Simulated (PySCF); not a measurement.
Compound: C3H12OSi2.
Z-matrix (Å and degrees, GFN2-xTB geometry), rows numbered from 1:
```
C 
C   1  1.5266
Si  2  1.9187  1  115.05
Si  3  2.2972  2  112.46  1   172.91
O   3  1.6298  2  113.39  1    60.03
C   5  1.3958  3  131.76  2   -71.55
H   1  1.0885  2  110.86  3    56.06
H   1  1.0895  2  111.00  3   176.28
H   1  1.0883  2  110.56  3   -64.21
H   2  1.0918  1  108.69  3  -122.14
H   2  1.0928  1  108.46  3   123.06
H   3  1.4800  2  104.62  1   -58.85
H   4  1.4673  3  114.97  2   -50.48
H   4  1.4654  3  114.41  2  -173.25
H   4  1.4671  3  109.60  2    68.17
H   6  1.0929  5  109.92  3   -82.55
H   6  1.0911  5  108.19  3   158.45
H   6  1.0906  5  111.91  3    38.19
```

The calculation used wB97X-D/def2-SVPD in PySCF (dipole) on a GFN2-xTB geometry, gas phase.

Take the most abundant isotopes and a rigid rotor. The values belong to one conformer with, in the numbering `[CH3:1][CH2:2][Si@H:3]([SiH3:4])[O:5][CH3:6]`, C1–C2–Si3–Si4 173°, C2–Si3–O5–C6 -72°.

**Question.** Give the principal moments of inertia and the rotational constants in MHz.

**Answer.** Ia = 197.09, Ib = 336.29, Ic = 495.32 u·Å²; 505379 MHz·u·Å²/I gives A = 2564, B = 1503, C = 1020 MHz.

**Question.** Classify the top.

**Answer.** An asymmetric top. Ray's parameter κ = (2B − A − C)/(A − C) = -0.375; −1 is the prolate and +1 the oblate limit.

**Question.** Is it planar, by Δ = Ic − Ia − Ib?

**Answer.** Not planar: Δ = Ic − Ia − Ib = -38.06 u·Å². For a rigid frame Δ = −2 Σ m c², so Σ m c² = 19.03 u·Å² lies off the ab plane: 11.37 from hydrogen and 7.66 from heavier atoms. The atom farthest from that plane is 1.88 Å away.

**Question.** Give the other two planar moments, Paa and Pbb, and the rms extents of the mass along the axes.

**Answer.** Paa = Σ m a² = (Ib + Ic − Ia)/2 = 317.26 and Pbb = Σ m b² = (Ia + Ic − Ib)/2 = 178.06 u·Å². With the mass M = 120.04 u, the rms extents √(P/M) along a, b and c are 1.63, 1.22, 0.40 Å.

**Question.** Give the coordinates in the principal-axis frame, origin at the centre of mass.

**Answer.** The sense of each axis is arbitrary; atoms in the order of the calculation.
```
atom  mass (u)   a (Å)   b (Å)   c (Å)
  C1    12.000  -2.458  -1.394   0.067
  C2    12.000  -0.951  -1.539   0.264
 Si3    27.977   0.102  -0.099  -0.441
 Si4    27.977   2.321  -0.275   0.127
  O5    15.995  -0.253   1.347   0.221
  C6    12.000  -1.363   2.183   0.089
  H7     1.008  -2.701  -1.265  -0.986
  H8     1.008  -2.986  -2.274   0.432
  H9     1.008  -2.834  -0.532   0.615
 H10     1.008  -0.626  -2.472  -0.202
 H11     1.008  -0.751  -1.650   1.332
 H12     1.008  -0.226  -0.067  -1.884
 H13     1.008   2.580  -0.493   1.555
 H14     1.008   3.138   0.880  -0.256
 H15     1.008   2.915  -1.428  -0.560
 H16     1.008  -1.267   2.788  -0.816
 H17     1.008  -1.398   2.842   0.957
 H18     1.008  -2.294   1.617   0.031
```

**Question.** Predict some low-J microwave lines.

**Answer.** The dipole components are |μa| = 1.74 D, |μb| = 0.00 D, |μc| = 0.09 D. The squared components, which scale the intensities, stand as 1.00 : 0.00 : 0.00 (a : b : c). Some lines, for components of 0.1 D or more:

```tsv
type	branch	J(Ka,Kc)	MHz	lower level (cm⁻¹)
a	Q	1(1,0) ← 1(1,1)	483	0.120
a	Q	3(2,1) ← 3(2,2)	601	0.679
a	Q	2(1,1) ← 2(1,2)	1448	0.272
a	Q	4(2,2) ← 4(2,3)	1560	1.012
a	R	1(0,1) ← 0(0,0)	2523	0.000
a	Q	3(1,2) ← 3(1,3)	2872	0.498
a	R	2(1,2) ← 1(1,1)	4564	0.120
a	Q	4(1,3) ← 4(1,4)	4670	0.795
a	R	2(0,2) ← 1(0,1)	4915	0.084
a	R	2(1,1) ← 1(1,0)	5529	0.136
a	R	3(1,3) ← 2(1,2)	6772	0.272
a	R	3(0,3) ← 2(0,2)	7099	0.248
a	R	3(2,2) ← 2(2,1)	7569	0.426
a	R	3(2,1) ← 2(2,0)	8040	0.431
a	R	3(1,2) ← 2(1,1)	8197	0.320
a	R	4(1,4) ← 3(1,3)	8921	0.498
a	R	4(0,4) ← 3(0,3)	9130	0.485
a	R	4(2,3) ← 3(2,2)	9989	0.679
a	R	4(3,2) ← 3(3,1)	10299	0.898
a	R	4(3,1) ← 3(3,0)	10431	0.899
a	R	4(1,3) ← 3(1,2)	10719	0.593
a	R	4(2,2) ← 3(2,1)	10948	0.699
```

GFN2-xTB frequencies: not computed here. Constants of a rigid frame at the computed geometry: no zero-point averaging, no centrifugal distortion. A rigid rotor knows nothing of internal rotation, which can split or shift real lines.

Hardware: x86-64 server, one thread, no GPU, on a shared host. Cost: 88 s. This is the wB97X-D/def2-SVPD job that gave the dipole, with the excitations it also computed.
